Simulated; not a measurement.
`FC1([SeH])O[SiH2]1` + `CSC` → `CSC[SeH]` + `FC1O[SiH2]1`  (formal exchange of groups at the Se–C bond)

Computed with an electronic-structure code on PBE0-D4/def2-TZVP structures; ΔE is electronic, products minus reactants. CBS: MP2 limit from def2 TZ/QZ plus the TZ coupled-cluster correction, frozen cores. DFT in def2-TZVPP. B3LYP here is the variant with VWN-RPA as its local correlation; programs differ in this. For Se outer-core shells are correlated without core-valence functions, which leaves a few kJ/mol of doubt a bond. Scalar relativity is left out up to krypton. Each species was taken in one conformer, which may not be the lowest.

Task: Is it downhill or uphill in electronic energy at CCSD(T)/CBS, and by how much? (An estimate is asked.)

Result: the program gave: Nearly level: ΔE = 0.0 kcal/mol.

Task: What do these levels give: r2SCAN-D4, B3LYP-D4, B2PLYP, r2SCAN, PBE0, SCS-MP2/def2-TZVPP, CCSD/def2-TZVPP, CCSD(T)/def2-TZVPP, HF/def2-QZVPP, MP2/def2-QZVPP, SCS-MP2/def2-QZVPP, MP2/CBS(def2)? (Estimate.)

Result: the program gave: r2SCAN-D4 1.2, B3LYP-D4 0.6, B2PLYP 0.5, r2SCAN 1.2, PBE0 0.6, SCS-MP2/def2-TZVPP -0.1, CCSD/def2-TZVPP -0.1, CCSD(T)/def2-TZVPP 0.0, HF/def2-QZVPP -0.1, MP2/def2-QZVPP -0.1, SCS-MP2/def2-QZVPP -0.1, MP2/CBS(def2) -0.1 kcal/mol.

Largest T1 diagnostic among the species: 0.015.

Wall-clock times of runs on species here (7 to 10 atoms): PBE0-D4/def2-TZVPP single point (4 runs), 2 to 3.3 s each; CCSD(T)/def2-TZVPP single point (4 runs), 27 s to 2.8 min each. They ran on 2 to 4 threads of Arm Neoverse V1 (where recorded). Some hosts were shared, so the times are rough. The program was a development build.
